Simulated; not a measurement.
Neutral radon inside a hard spherical wall (all orbitals vanish at R), configuration held at [Rn] and not refilled when levels cross. Method: scalar-relativistic Kohn-Sham, PBE, spin-polarised, spherical densities, finite nucleus; Fermi nuclear charge, rms radius 5.6915 fm; computed with a radial shooting solver on a logarithmic mesh with Libxc functionals. Eigenvalues in eV for spin up, with the zero of energy where the potential of the charges vanishes at infinity; a dash marks a level that is unbound or too diffuse for the functional's potential to be trusted. A positive occupied level is held by the wall or, in an anion where self-interaction has pushed it up, behind a barrier. The pressure on the wall is -dE/dV.

\begin{tabular}{lrrrrrrrrr}
R (bohr) & E (hartree) & kinetic (hartree) & e(5p) & e(5d) & e(6s) & e(6p) & e(7s, empty) & e(6d, empty) & pressure (GPa) \\ \hline
free & -23547.3841 & 26981.720 & -127.80 & -46.277 & -21.845 & -7.717 & - & - & 0 \\
12 & -23547.3841 & 26981.720 & -127.80 & -46.276 & -21.845 & -7.717 & -0.590 & 1.449 & < 0.0001 \\
10 & -23547.3840 & 26981.721 & -127.79 & -46.271 & -21.840 & -7.712 & -0.335 & 1.849 & 0.00239 \\
7 & -23547.3781 & 26981.776 & -127.53 & -46.015 & -21.619 & -7.504 & 1.642 & 3.536 & 0.424 \\
3.5 & -23546.0994 & 26988.196 & -115.72 & -34.738 & -11.961 & 4.355 & 42.260 & 26.309 & 415 \\
3 & -23544.2970 & 26995.952 & -107.28 & -26.910 & -3.690 & 15.450 & 74.585 & 44.006 & 1460 \\
2 & -23522.9424 & 27077.147 & -59.648 & 19.778 & 68.279 & 108.25 & 294.34 & 168.99 & 34200 \\
\end{tabular}

Run times: 7 timed runs behind this took 0.23 to 0.27 s of wall time each (median 0.25 s), on one thread (processor not recorded).
